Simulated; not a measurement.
One change: `C=CB(C)Cl` becomes `C=CB(C)BCl`.

PBE0-D4/def2-TZVP geometries, multiplicity 1. Each molecule was computed in one conformer, which needn't be the lowest.

```
                                          property  `C=CB(C)Cl`
                 HOMO energy (PBE/def2-TZVPP) / eV        -6.99
                 LUMO energy (PBE/def2-TZVPP) / eV        -2.76
  size of the dipole moment (B3LYP/def2-TZVPP) / D         1.52
           HOMO–LUMO gap (ωB97M-V/def2-TZVPP) / eV        10.70
             HOMO energy (ωB97M-V/def2-TZVPP) / eV       -10.45
size of the dipole moment (ωB97M-V/def2-TZVPP) / D         1.49
```

(1) Give the same properties after the change, and the shifts. (An estimate is asked.)

## Answers

(1) Computed: 
```
                                          property  `C=CB(C)BCl`  shift
                 HOMO energy (PBE/def2-TZVPP) / eV         -6.18   0.81
                 LUMO energy (PBE/def2-TZVPP) / eV         -2.78  -0.02
  size of the dipole moment (B3LYP/def2-TZVPP) / D          1.63   0.11
           HOMO–LUMO gap (ωB97M-V/def2-TZVPP) / eV          9.86  -0.84
             HOMO energy (ωB97M-V/def2-TZVPP) / eV         -9.69   0.76
size of the dipole moment (ωB97M-V/def2-TZVPP) / D          1.62   0.13
```

Dipoles are sizes alone; their direction can turn.

B3LYP here is the variant with VWN-RPA as its local correlation; programs differ in this.

Positive LUMOs are unbound, so they and the gaps depend on the basis.

Wall times of runs on species here (11 to 13 atoms): PBE0-D4/def2-TZVPP single point (2 runs), 2.3 to 4 s each; B97M-V/def2-TZVPP single point, 8 s; wB97M-V/def2-TZVPP single point (2 runs), 9.5 to 14 s each; PBE0-D4/def2-TZVP relaxation (2 runs), 43 to 82 s each; PBE0-D4/def2-TZVP vibrational analysis, 2 min. They ran on 4 threads of Arm Neoverse V2. The hosts were shared with other jobs. The program was a development build.
